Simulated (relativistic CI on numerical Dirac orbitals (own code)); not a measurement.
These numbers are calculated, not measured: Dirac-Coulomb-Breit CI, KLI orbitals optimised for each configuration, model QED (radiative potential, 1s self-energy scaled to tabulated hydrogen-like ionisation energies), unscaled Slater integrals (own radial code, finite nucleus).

The strongest absorption lines from the ground level of an ion, among the configurations computed and to levels below about 671 eV (vacuum wavelength in nm, gf): 2.6379 (5.6), 2.6664 (3.2), 2.7063 (0.11), 2.7139 (0.074), 2.8489 (0.81), 3.0908 (0.3), 3.0975 (0.41), 3.1428 (0.38).

(1) Which ion is it?
A. Lr LXVII
B. Lr LXV
C. Lr LXIII
D. Hs LXX

## Answers

(1) B. Lr LXV has 39 electrons and the ground level 4s²4p⁶4d³ ²D3/2; the strongest line goes to 4s²4p⁶4d²4f ²F°5/2. The pattern of lines fixes the number of electrons, and along that sequence the line energies rise steadily with the charge (about as its square where n changes within one kind of shell, about linearly where n is kept but much faster in heavy ions where fine structure, which grows about as Z⁴, sets the gap, and irregularly where shells cross), which fixes Z. Configurations outside the model, such as inner-shell arrays, can give stronger lines. At this charge energies of transitions that change n are usually good to better than 1 %, and those within a shell (Δn = 0) to a few per cent.

LS names give the leading component of a level, which can be under half, so a name can repeat, a term be missing and a line seem to break the LS rules.

Cost: the run behind this took 2.7 s on one thread of Arm Neoverse N1. The host was shared with other jobs, which can slow a run.
